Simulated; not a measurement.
Program: an electronic-structure code.

The input (input.yaml):

```yaml
crystal:
  periodic: [false, false, false]
  atoms:
    - { symbol: Zr, position_ang: [0.079986, -0.049444, 0.004258] }
    - { symbol: "N", position_ang: [0.135694, 0.021247, 2.005363] }
    - { symbol: H, position_ang: [-0.322826, -0.701611, 2.604092] }
    - { symbol: H, position_ang: [0.993074, 0.307283, 2.513982] }
    - { symbol: Cl, position_ang: [2.118738, 0.120932, -1.017976] }
    - { symbol: Cl, position_ang: [-0.865291, 1.889863, -0.953793] }
    - { symbol: F, position_ang: [-1.195569, -1.456095, -0.356573] }
basis:
  gaussian: { orbitals: def2-SVP }
hamiltonian:
  xc: hf
md:
  timestep: 0.5
  n_steps: 25
  ensemble: npt_langevin
  temperature: 1500.0
  initial_velocities: maxwell_boltzmann
  seed: 215025
  friction: 0.01
  pressure: 1.0
```

Run as:

```bash
$ dft run input.yaml --threads 1 --pin off --max-ram 2048MiB --backend cpu --events-out ev --progress --plain --runs-dir out
```

Q: Does this input run?

A: The program refused the input.

```
Error: invalid value for `basis.gaussian`: such a run doesn't read md.pressure; remove what it names
```

Time and hardware: the run behind this (7 atoms in its input) lasted 0.03 s of wall time on one thread of Arm Neoverse V1. The host was shared, so the time is rough. The program was a development build.
